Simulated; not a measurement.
Reactions of BFH$_{6}$SSi$_{2}$ (`FB(S)[SiH2][SiH3]`).

Isolated molecules relaxed with PBE0-D4/def2-TZVP; ΔE leaves out vibrations. CBS: MP2 limit from def2 TZ/QZ plus the TZ coupled-cluster correction, frozen cores. This one scheme is used for every species. DFT in def2-TZVPP. Each species was taken in one conformer, which may not be the lowest.

| reaction | r2SCAN-D4 (kcal/mol) |
| --- | --- |
| `FB(S)[SiH2][SiH3]` + NH₃ → `N[SiH2][SiH3]` + `FBS` | -10.8 |
| `FB(S)[SiH2][SiH3]` + `O[SiH2]O` → `O[SiH2]O[SiH2][SiH3]` + `FBS` | -24.7 |
| `FB(S)[SiH2][SiH3]` + `BNC=C` → `BN(C=C)[SiH2][SiH3]` + `FBS` | -7.4 |
| `FB(S)[SiH2][SiH3]` + `[CH2]1[NH][AlH]1` → `[SiH3][SiH2][N]1[CH2][AlH]1` + `FBS` | -18.1 |

(1) Give the CCSD(T)/CBS values in the same order. (Best estimate.)

Largest T1 diagnostic: 0.015, for `[CH2]1[NH][AlH]1`.

Results:

(1) Computed: -11.9, -26.3, -10.4, -19.6 kcal/mol.

Wall-clock times of runs on species here: PBE0-D4/def2-TZVP vibrational analysis (7 runs), 7.5 s to 3 min each. They ran on 2 to 4 threads of various AMD EPYC and Arm Neoverse processors (where recorded), plus one NVIDIA H100 GPU for one of the runs. Some shared hosts and GPUs; development build.
